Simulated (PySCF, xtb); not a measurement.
C3H8OSi, SMILES OC1([SiH3])CC1. Other conformers were not sampled.

Harmonic wavenumbers (cm⁻¹) from GFN2-xTB in xtb at its own minimum, in rising order: 96, 191, 220, 229, 340, 389, 545, 565, 581, 764, 780, 792, 799, 889, 908, 938, 1028, 1060, 1075, 1149, 1202, 1223, 1334, 1426, 1471, 2229, 2269, 2298, 3076, 3083, 3089, 3107, 3545.

Problem. What does B3LYP-D3(BJ)/def2-SVP run with PySCF 2.14.0 give at its own minimum? (An estimate is asked for; the answer gives what the named calculation found.)

Solution. 156, 207, 214, 337, 351, 413, 561, 638, 666, 773, 877, 889, 925, 934, 950, 956, 991, 1054, 1071, 1174, 1236, 1246, 1327, 1423, 1475, 2206, 2214, 2230, 3117, 3123, 3211, 3222, 3795. Paired by order, the mean absolute difference is 51 cm⁻¹ and the zero-point energies are 61.0 and 62.8 kcal/mol.
